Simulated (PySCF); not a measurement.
Compound: C9H10.
SMILES: `C#CC#C[C@@H](C=C)CC`

Level: wB97X-D/def2-SVPD in PySCF, non-relativistic, on one gas-phase PBE0-D3(BJ)/def2-SVP geometry that isn't relaxed in the solvent. The solvent is an IEF-PCM continuum (Bondi radii, 1.10 Å for H, scaled by 1.2), and excitations are vertical TDDFT with non-equilibrium linear response and a frozen core. The model holds no explicit solvent molecules, cavitation or dispersion.

Gas-phase singlets (H = HOMO, L = LUMO):

| state | E (eV) | λ (nm) | f | leading configuration |
| --- | --- | --- | --- | --- |
| S1 | 4.683 | 265 | 0.000 | H-1→L 42% |
| S2 | 4.882 | 254 | 0.002 | H-1→L 31% |
| S3 | 4.891 | 253 | 0.001 | H-1→L+1 36% |
| S4 | 6.937 | 179 | 0.883 | H→L 25% |
| S5 | 7.110 | 174 | 0.029 | H-4→L 32% |

Problem. Give the list for methanol (ε = 32.61), n² = 1.77.

Solution. 
| state | E (eV) | λ (nm) | f | leading configuration | change by rank (eV) |
| --- | --- | --- | --- | --- | --- |
| S1 | 4.729 | 262 | 0.000 | H-1→L 59% | +0.046 |
| S2 | 4.916 | 252 | 0.003 | H-1→L+1 45% | +0.034 |
| S3 | 4.924 | 252 | 0.001 | H→L+1 58% | +0.033 |
| S4 | 6.798 | 182 | 1.135 | H-2→L 36% | -0.139 |
| S5 | 7.133 | 174 | 0.000 | H-1→L+3 81% | +0.023 |

Problem. How does the list change in dimethylsulfoxide (ε = 46.83)?

Solution. 
```tsv
state	E (eV)	λ (nm)	f	leading configuration	change by rank (eV)
S1	4.730	262	0.000	H-1→L 59%	+0.047
S2	4.914	252	0.003	H-1→L+1 45%	+0.032
S3	4.922	252	0.001	H→L+1 58%	+0.031
S4	6.755	184	1.299	H→L 35%	-0.182
S5	7.122	174	0.003	H-1→L+3 82%	+0.012
```

Problem. How do the frontier levels move from gas to dimethylsulfoxide?

Solution. 
```
orbital  gas (eV)  solvent (eV)  change (eV)
 LUMO+2      2.07          2.13        +0.06
 LUMO+1      1.18          1.00        -0.18
   LUMO      0.98          0.85        -0.13
   HOMO     -8.90         -9.10        -0.20
 HOMO-1     -8.92         -9.13        -0.21
 HOMO-2     -9.80         -9.74        +0.06
 HOMO-3    -11.43        -11.27        +0.16
```

The HOMO–LUMO gap goes from 9.88 to 9.96 eV.

The values belong to the conformer `[CH:1]#[C:2][C:3]#[C:4][C@@H:5]([CH:6]=[CH2:7])[CH2:8][CH3:9]`: C4–C5–C6–C7 -119°, C4–C5–C8–C9 173°.

Cost: 3 timed runs behind this (TDDFT wB97X-D/def2-SVPD; inputs of 19 atoms) took 72 to 85 s of wall time each, on one thread of Arm Neoverse V1. The hosts were shared with other jobs, which can slow a run.
